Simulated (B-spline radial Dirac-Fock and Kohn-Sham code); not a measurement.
# X-ray emission lines of Th²²⁺

System: the Th²²⁺ ion in the configuration [Xe] 4f14.

Method: Dirac-Fock (average of configuration) total-energy differences with a finite nucleus, the Breit interaction including its frequency dependence, and self-energy and vacuum-polarisation corrections. Computed with a radial atomic solver. A line energy is the difference of two single-hole energies; the list is a selection of electric-dipole transitions between resolved j subshells. The model has no electron correlation.

```
 line  energy (eV)  wavelength (Å)
 K-N3     108700.7         0.11406
 K-N2     108494.7         0.11428
 K-M3     105604.3         0.11740
 K-M2     104818.5         0.11828
 K-L3      93345.1         0.13282
 K-L2      89951.5         0.13783
L1-O3      20375.9         0.60848
L1-N3      19533.1         0.63474
L1-N2      19327.0         0.64151
L2-N4      19005.0         0.65238
L2-N1      18384.3         0.67440
L1-M3      16436.6         0.75432
L2-M4      16211.4         0.76479
L3-O1      16072.5         0.77141
L1-M2      15650.8         0.79219
L3-N5      15649.8         0.79224
L3-N4      15611.4         0.79419
L3-N1      14990.6         0.82708
L2-M1      14514.2         0.85423
L3-M5      12976.9         0.95542
L3-M4      12817.8         0.96728
L3-M1      11120.6          1.1149
M3-N5       3390.7          3.6566
M4-N6       3166.8          3.9152
M5-N7       3017.2          4.1093
M5-N6       3007.6          4.1223
M5-N3       2378.7          5.2124
M4-N2       2331.7          5.3173
```
